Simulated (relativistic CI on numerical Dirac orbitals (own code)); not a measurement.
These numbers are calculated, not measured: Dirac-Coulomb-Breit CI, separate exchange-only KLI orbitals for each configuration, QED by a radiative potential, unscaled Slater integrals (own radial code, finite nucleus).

The strongest absorption lines from the ground level of an ion, among the configurations computed and to levels below about 43200 eV (vacuum wavelength in nm, gf): 0.02899 (0.19), 0.03484 (0.07), 0.03544 (0.7), 0.03862 (0.27), 0.04021 (0.43), 0.05288 (2.1), 0.05448 (0.18), 0.06613 (0.3).

(1) Which ion is it?
A. Fl CIII
B. Cm LXXXVII
C. Fl CV
D. Fl CVII

Answers

(1) C. Fl CV has 10 electrons and the ground level 2s2 2p6 1S_0; the strongest line goes to 2s2 2p5 3d 1P°_1. The pattern of lines fixes the number of electrons, and along that sequence the line energies rise steadily with the charge (about as its square where n changes within one kind of shell, about linearly where n is kept but much faster in heavy ions where fine structure, which grows about as Z⁴, sets the gap, and irregularly where shells cross), which fixes Z. Configurations outside the model, such as inner-shell arrays, can give stronger lines. At this charge energies of transitions that change n are usually good to better than 1 %, and those within a shell (Δn = 0) to a few per cent.

LS names give the leading component of a level, which can be under half, so a name can repeat, a term be missing and a line seem to break the LS rules.

Timing: the run behind this needed 0.68 s on one thread (processor not recorded).
